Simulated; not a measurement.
Mt92+, 17 electrons, occupied as [Ne] 3s2 3p5. Method: Dirac Kohn-Sham, PBEsol, spin-unpolarised, spherical densities, finite nucleus; open shells fill j = l - 1/2 first; Fermi nuclear charge, rms radius 6.02 fm (estimated from 0.836 A^(1/3) + 0.57 fm); computed with a radial shooting solver on a logarithmic mesh with Libxc functionals.

Radial electron density D(r) = 4 pi r^2 rho(r):

```
   r/bohr * D(r) (the largest magnitude, 197, reaches the edge; | marks zero)
0.0006368 |         *
0.0007903 |            *
 0.000973 |                *
 0.001208 |                    *
 0.001499 |                        *
  0.00186 |                              *
  0.00229 |                                   *
 0.002842 |                                         *
 0.003528 |                                              *
 0.004343 |                                                  *
  0.00539 |                                                    *
  0.00669 |                                                    *
 0.008237 |                                                  *
  0.01022 |                                              *
  0.01269 |                                           *
  0.01575 |                                           *
  0.01939 |                                              *
  0.02406 |                                                   *
  0.02986 |                                                      *
  0.03677 |                                                  *
  0.04563 |                                        *
  0.05664 |                           *
  0.06973 |                     *
  0.08654 |                      *
   0.1074 |                     *
   0.1333 |              *
   0.1641 |      *
   0.2037 | *
   0.2528 *
   0.3113 *
   0.3863 *
```

D(r) has 3 maxima, at r = 0.00598, 0.0301, 0.0945 bohr, and minima at 0.0145, 0.0749 bohr, inside which lie 2.26, 10.71 electrons.

Run time: the run behind this took 0.07 s of wall time on one thread (processor not recorded).
